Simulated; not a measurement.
These are frozen-core CCSD(T)/cc-pVTZ // r2SCAN-D4/def2-TZVP values and carry that method's errors.

Input:
```yaml
crystal:
  periodic: [false, false, false]
  atoms:
    - { symbol: O, position_ang: [2.462743, -0.48408, -0.174946] }
    - { symbol: Si, position_ang: [0.959226, -0.311404, 0.482604] }
    - { symbol: Si, position_ang: [-0.651951, 1.330196, 0.211309] }
    - { symbol: Si, position_ang: [-1.133036, -0.933346, -0.292892] }
    - { symbol: H, position_ang: [2.556181, -0.290496, -1.111991] }
    - { symbol: H, position_ang: [1.061028, -0.654664, 1.921014] }
    - { symbol: H, position_ang: [-1.176224, 2.140498, 1.341483] }
    - { symbol: H, position_ang: [-0.696035, 2.085318, -1.069096] }
    - { symbol: H, position_ang: [-2.023835, -1.860178, 0.452802] }
    - { symbol: H, position_ang: [-1.358097, -1.021843, -1.760285] }
basis:
  gaussian: { orbitals: cc-pVTZ }
correlation:
  method: ccsd_t
```

Output:

```
Functional definition: HF
1246 factors; integrals over basis functions are off by at most 1.3e-3 eV
mean field evaluation 1: about -25716.9076 eV, gradient 3.6e1 eV
mean field evaluation 2: about -25717.2496 eV, gradient 3.6e1 eV
mean field evaluation 4: about -25720.4537 eV, gradient 3.7e0 eV
mean field evaluation 8: about -25720.5337 eV, gradient 1.4e-1 eV
mean field evaluation 16: about -25719.0741 eV, gradient 2.3e1 eV
mean field -25720.53393574 eV, -945.2121881345 hartree, gradient 5.8e-6 eV, S^2 0.000000; 0 other end points of the search recorded, 0 dependent functions left out
16 core orbitals not correlated
reference -25720.53393574 eV, -945.2121881345 hartree; 12, 12 occupied and 188, 188 virtual orbitals, 1246 factors
second order -16.48327396 eV of doubles, -0.00000000 eV of singles
cycle   1  -17.30754090 eV  change   -8.2e-1 eV  update   1.0e-1
cycle   2  -17.82346665 eV  change   -5.2e-1 eV  update   3.3e-2
cycle   3  -17.92228457 eV  change   -9.9e-2 eV  update   1.7e-2
cycle   4  -17.91324670 eV  change    9.0e-3 eV  update   4.5e-3
cycle   5  -17.91103804 eV  change    2.2e-3 eV  update   2.0e-3
cycle   6  -17.91104054 eV  change   -2.5e-6 eV  update   6.5e-4
cycle   7  -17.91066538 eV  change    3.8e-4 eV  update   2.6e-4
cycle   8  -17.91066605 eV  change   -6.6e-7 eV  update   1.1e-4
cycle   9  -17.91072624 eV  change   -6.0e-5 eV  update   5.0e-5
cycle  10  -17.91071175 eV  change    1.4e-5 eV  update   2.1e-5
perturbative correction -0.73634515 eV, -0.0270601851 hartree
Total energy: -25739.18099264 eV, -945.8974548362 hartree
```

Cost: roughly 110 core-seconds.
